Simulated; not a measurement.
`B[S][AlH][NH2]` + `C=N` → `C=[N][AlH][NH2]` + `BS`  (ligand exchange at the Al–S bond)

Calculated with an electronic-structure code (gas phase, PBE0-D4/def2-TZVP geometries, no zero-point term in ΔE). CCSD(T)/CBS adds triple-zeta CCSD(T) − MP2 to the extrapolated MP2 energy (def2 sets, frozen cores). This one scheme is used for every species. DFT in def2-TZVPP. B3LYP here is the variant with VWN-RPA as its local correlation; programs differ in this. HSE06 is defined as in plane-wave codes. Each species was taken in one conformer, which may not be the lowest.

**Question.** Is it downhill or uphill in electronic energy at CCSD(T)/CBS, and by how much? (Estimate.)

**Answer.** Computed: Uphill: ΔE = +36.5 kJ/mol.

**Question.** What do these levels give: revPBE-D4, B97M-V, B3LYP-D4, HSE06-D4, ωB97M-V, PBE-QIDH, PBE0, B3LYP, BHLYP, CCSD/def2-TZVPP, HF/def2-QZVPP, MP2/def2-QZVPP? (Estimate.)

**Answer.** The calculation gave: revPBE-D4 34.2, B97M-V 29.0, B3LYP-D4 25.6, HSE06-D4 35.3, ωB97M-V 31.1, PBE-QIDH 35.6, PBE0 33.1, B3LYP 21.6, BHLYP 23.8, CCSD/def2-TZVPP 32.7, HF/def2-QZVPP 25.5, MP2/def2-QZVPP 35.6 kJ/mol.

Largest T1 diagnostic among the species: 0.015.

The D4 term adds +4.0 kJ/mol with B3LYP and +2.1 kJ/mol with PBE0; it sums over pairs of atoms, weighted by their polarisabilities, and B3LYP, whose exchange is more repulsive, gets the larger term. Leaving LDA and LC-ωPBE aside and taking each functional with its dispersion term where it has one, the values, not all of them listed here, spread over 12.7 kJ/mol, from CAM-B3LYP-D4 to PBE-QIDH. LDA lies −4.6 kJ/mol from PBE without D4. At CCSD(T), def2-SVP lies −5.3 kJ/mol from the extrapolated value and def2-TZVPP −1.7 kJ/mol.

Wall times of runs on species here (5 to 9 atoms): CCSD(T)/def2-SVP single point (4 runs), 0.3 to 2.6 s each; CAM-B3LYP-D4/def2-TZVPP single point (4 runs), 0.75 to 3.5 s each; PBE0-D4/def2-TZVP relaxation (4 runs), 4.1 to 63 s each; PBE0-D4/def2-TZVP vibrational analysis (4 runs), 8 s to 2 min each. They ran on 2 threads of various AMD EPYC and Arm Neoverse processors (where recorded). Some hosts were shared, so the times are rough. The program was a development build.
